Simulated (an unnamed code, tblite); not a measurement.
Removing and adding an electron: Ta(NSiMe3)Cl3 (C₃H₉Cl₃NSiTa). Total charge 0; singlet. Geometry: PBE0-D4/def2-SVP. The unnamed code, gas phase; energy differences of separate SCF runs; the oxidised species was run as a doublet alone; the reduced species was run as a doublet alone.

Cartesian coordinates in Å:
```
Ta 1.994 -0.484 -2.138
N 0.812 -0.194 -0.883
Si -0.376 0.092 0.398
C -0.485 1.944 0.658
C 0.242 -0.780 1.937
C -2.009 -0.617 -0.182
H -0.809 2.451 -0.264
H -1.209 2.185 1.453
H 0.493 2.357 0.949
H -0.456 -0.634 2.777
H 0.343 -1.862 1.760
H 1.227 -0.391 2.239
H -2.342 -0.126 -1.110
H -1.920 -1.696 -0.380
H -2.791 -0.472 0.580
Cl 1.929 -2.748 -2.570
Cl 4.022 0.193 -1.275
Cl 1.336 0.783 -3.948
```

In the def2 sets Ta takes a core potential; there is no spin–orbit coupling. The xTB rows come from tblite. HOMO above LUMO, or a gap near zero within one spin, warns that the state may not be the lowest or that an electron is smeared out.

```tsv
level	−HOMO (eV)	vertical IE (eV)	−LUMO (eV)	vertical EA (eV)	HOMO–LUMO gap (eV)	IE − EA (eV)	remarks
GFN1-xTB	11.73	13.77	8.79	6.59	2.95	7.18	–
GFN2-xTB	10.67	12.83	8.00	5.73	2.67	7.10	–
PBE-D4/def2-TZVP	6.79	–	2.96	0.47	3.83	–	HOMO above zero (-1 doublet)
r2SCAN-D4/def2-TZVP	7.09	9.27	2.88	0.58	4.20	8.69	HOMO above zero (-1 doublet), gap within one spin near zero (+1 doublet)
PBE0-D4/def2-TZVP	8.07	9.54	2.20	0.72	5.86	8.81	HOMO above zero (-1 doublet)
```

Run but left out: PBE-D4/def2-TZVP (charge +1 doublet: an occupied level 0.09 eV above an empty one).   A HOMO above zero means that the electron is unbound at that level or that self-interaction error raises the level; the energy of removing that electron tells which. Raw xTB energy differences between charge states are shifted by several eV; the methods need an empirical correction for them. Sets without diffuse functions give affinities that are too small.

Wall times with 18 atoms in the input: PBE-D4/def2-TZVP single point in the unnamed code (2 runs), 4.1 to 19 s each on 4 threads; r2SCAN-D4/def2-TZVP single point in the unnamed code (3 runs), 7.5 to 52 s each on 4 threads; PBE0-D4/def2-TZVP single point in the unnamed code (3 runs), 12 s to 2.3 min each on 4 threads. They ran on Intel Xeon 6975P-C. The hosts were shared, so the times are rough. The unnamed code was a development build.
